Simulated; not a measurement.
Ideal-gas functions of CH4BClN2 (`N=C(N)BCl`) at 298.15 K and 1 bar, from a frequency run at PBE0-D4/def2-TZVP.

Molar mass 90.32 g/mol, point group C1 (symmetry number 1), electronic degeneracy 1, moments of inertia 48.156, 230.386, 278.27 u Å². Harmonic wavenumbers (cm⁻¹, unscaled): 69, 202, 295, 359, 402, 548, 573, 786, 838, 879, 916, 1100, 1133, 1189, 1441, 1622, 1674, 2644, 3517, 3605, 3744.

Use S(trans) = R[1.5 ln M + 2.5 ln T − 1.1517]; rotational temperatures θ = 24.2544 K / I; S(rot) = R[ln(√π/σ · √(T³/θAθBθC)) + 1.5]; for each mode x = 1.438777 ν̃/T, S = R[x/(eˣ − 1) − ln(1 − e⁻ˣ)] and H = RT x/(eˣ − 1); 1 cm⁻¹ = 0.0119627 kJ/mol; R = 8.31446 J/(mol·K).

Task: By hand: the entropy, in J/(mol·K).

Result: Translation 165.0. Rotation: θ = 0.5037, 0.1053, 0.0872 K, giving 110.6. Vibration, mode by mode: 17.50, 8.85, 6.05, 4.71, 4.00, 2.29, 2.09, 0.92, 0.75, 0.64, 0.55, 0.26, 0.23, 0.18, 0.06, 0.03, 0.02, 0.00, 0.00, 0.00, 0.00, in all 49.1. Electronic 0.0. Sum 324.7 J/(mol·K).

Task: By hand: H − E and G − E in kJ/mol, counted from the electronic energy.

Result: Zero-point energy ½ × 27536 × 0.0119627 = 164.7; thermal vibration 8.2; translation, rotation and pV give 4 RT = 9.9. H − E = 182.8 kJ/mol, and G − E = 182.8 − 298.15 × 324.7/1000 = 86.0 kJ/mol.

Vibration gives 15 % of the entropy, 17.5 J/(mol·K) of it from the mode under 150 cm⁻¹: soft modes count most, and the harmonic formula is weakest for them. The sum counts one conformer and one mirror image; others add a mixing term.

Wall times of runs on this molecule (9 atoms): PBE0-D4/def2-TZVP relaxation, 38 s; PBE0-D4/def2-TZVP vibrational analysis, 3.1 min. They ran on 2 threads of Arm Neoverse V1. The hosts were shared, and the program was a development build.
